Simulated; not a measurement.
Hf(vinyl)4 (C8H12Hf), relaxed as a singlet with RKS PBE0-D4/def2-SVP, starting from the GFN2-xTB geometry. Force threshold 0.02 eV/Å.

In the def2 sets Hf takes a core potential; there is no spin–orbit coupling. The relaxation made no stability test and no search for a lower SCF solution.

Start:

```xyz
21

Hf   -0.002    0.002   -0.004
C     1.334    0.643    1.691
C     1.723   -0.371    2.465
H     1.759    1.611    2.004
H     1.390   -1.396    2.285
H     2.388   -0.265    3.322
C     0.644   -1.983   -0.848
C     1.968   -2.138   -0.870
H     0.101   -2.866   -1.221
H     2.648   -1.353   -0.531
H     2.471   -3.038   -1.222
C     0.110    1.558   -1.629
C    -0.660    2.616   -1.372
H     0.640    1.634   -2.593
H    -1.251    2.690   -0.455
H    -0.760    3.473   -2.036
C    -2.109   -0.197    0.766
C    -3.015   -0.123   -0.209
H    -2.559   -0.317    1.765
H    -2.728    0.000   -1.257
H    -4.091   -0.179   -0.048
```

(1) Estimate the energy that the relaxation releases and the steps that it takes.

(2) Does the start keep its bonding?

(3) Predict the relaxed structure.

Results:

(1) 6.6 kcal/mol, in 23 steps; 2.1 min on 4 threads of Arm Neoverse V2 on a shared host. No frequencies were taken in this run, so the end may be a saddle point.

(2) By distances, no bond broke or formed. The bond that changes most is Hf1–C8, from 3.04 to 2.78 Å (atoms count from 1).

(3) 
```xyz
21

Hf    0.0002   -0.0027    0.0002
C     1.4677    0.6497    1.4952
C     1.1965   -0.1909    2.5075
H     2.2180    1.4341    1.6521
H     0.4522   -1.0056    2.4047
H     1.6665   -0.1650    3.5016
C     0.5648   -2.0294   -0.6217
C     1.7311   -1.7913   -1.2446
H     0.1642   -3.0503   -0.6311
H     2.1863   -0.7809   -1.2625
H     2.3355   -2.5411   -1.7759
C    -0.0098    1.3586   -1.7207
C    -0.2006    2.5420   -1.1140
H     0.1580    1.3463   -2.8044
H    -0.3801    2.6152   -0.0228
H    -0.2033    3.5219   -1.6136
C    -2.0235    0.0079    0.8483
C    -2.7269   -0.5527   -0.1496
H    -2.5413    0.2446    1.7857
H    -2.2580   -0.8077   -1.1209
H    -3.7974   -0.8027   -0.1133
```
Bond lengths: 8 × C–Hf 2.19 to 2.79 Å; 4 × C–C 1.34 Å; 12 × C–H 1.10 to 1.11 Å.
